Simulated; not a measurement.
The numbers below are computed, except where a source is named.
Q: No+, configuration [Xe] 4f14 5d9 5f14 6s2 6p6 7s2 (not the ground configuration). Level of theory: Dirac Kohn-Sham, PBE, spin-unpolarised, spherical densities, point nucleus; open shells are shared between the two j in proportion to 2j + 1 (a radial shooting solver on a logarithmic mesh with Libxc functionals). Some entries of the table are withheld. Estimate them.

orbital  occ.  eigenvalue (hartree)  <r> (bohr)
1s1/2       2             -5513.085     0.01157
2s1/2       2             -1072.915     0.04770
2p1/2       2             -1037.047     0.03802
2p3/2       4             -798.1760     0.04974
3s1/2       2             -279.6885         (1)
3p1/2       2             -263.5617      0.1168
3p3/2       4             -207.0321      0.1377
3d3/2       4                   (2)      0.1180
3d5/2       6                   (3)      0.1240
4s1/2       2                   (4)      0.2695
4p1/2       2             -68.24797      0.2665
4p3/2       4             -52.76415      0.3060
4d3/2       4             -41.39014      0.2991
4d5/2       6             -38.68163      0.3102
4f5/2       6             -23.68972      0.2920
4f7/2       8             -22.92836      0.2973
5s1/2       2             -17.93099      0.5448
5p1/2       2             -14.83397      0.5603
5p3/2       4             -10.74116      0.6424
5d3/2     3.6              -6.29985      0.6979
5d5/2     5.4              -5.69765      0.7254
6s1/2       2                   (5)         (6)
6p1/2       2              -1.87985       1.321
6p3/2       4              -1.23153       1.598
5f5/2       6              -0.77849      0.9884
5f7/2       8              -0.68610       1.022
7s1/2       2              -0.41679       3.215

A: 
(1) 3s1/2 <r> (bohr): 0.1251
(2) 3d3/2 eigenvalue (hartree): -182.9323
(3) 3d5/2 eigenvalue (hartree): -172.2740
(4) 4s1/2 eigenvalue (hartree): -75.69477
(5) 6s1/2 eigenvalue (hartree): -2.82009
(6) 6s1/2 <r> (bohr): 1.191

Cost: the calculation behind this took 0.3 s (wall time) on one thread (processor not recorded).
